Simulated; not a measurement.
All-electron atom: Ru+ in [Kr] 4d7. Calculated with a radial shooting solver on a logarithmic mesh with Libxc functionals: Dirac Kohn-Sham, LDA (Slater exchange, Perdew-Wang correlation), spin-unpolarised, spherical densities, point nucleus; open shells are shared between the two j in proportion to 2j + 1.

Normalised radial functions P(r) = r R(r) (large component), r in bohr:

r,4p3/2,4d3/2
0.003882,0.0057,0.0001
0.005095,0.0095,0.0001
0.006688,0.0157,0.0002
0.008778,0.0257,0.0005
0.01143,0.0408,0.0009
0.015,0.0644,0.0020
0.01969,0.0993,0.0040
0.02585,0.1479,0.0082
0.03393,0.2105,0.0163
0.04453,0.2815,0.0313
0.05845,0.3447,0.0580
0.07673,0.3690,0.1020
0.1007,0.3123,0.1679
0.1322,0.1392,0.2536
0.1735,-0.1408,0.3427
0.2278,-0.4344,0.3976
0.2989,-0.5706,0.3660
0.3924,-0.3942,0.2053
0.515,0.0943,-0.0814
0.676,0.6754,-0.4239
0.8803,1.0273,-0.6974
1.155,1.0054,-0.8205
1.517,0.7007,-0.7676
1.991,0.3559,-0.6003
2.613,0.1284,-0.3970
3.43,0.0307,-0.2166
4.502,0.0044,-0.0921
5.909,0.0003,-0.0282

4p3/2: eigenvalue -52.928 eV, 2 radial nodes at r = 0.153, 0.493 bohr, <r> = 1.14 bohr, 90 % of the charge inside 1.69 bohr. 4d3/2: eigenvalue -13.003 eV, 1 radial node at r = 0.481 bohr, <r> = 1.63 bohr, 90 % of the charge inside 2.64 bohr.

Time and hardware: the run behind this needed 0.17 s of wall time on one thread of Arm Neoverse N1. The host was shared with other jobs.
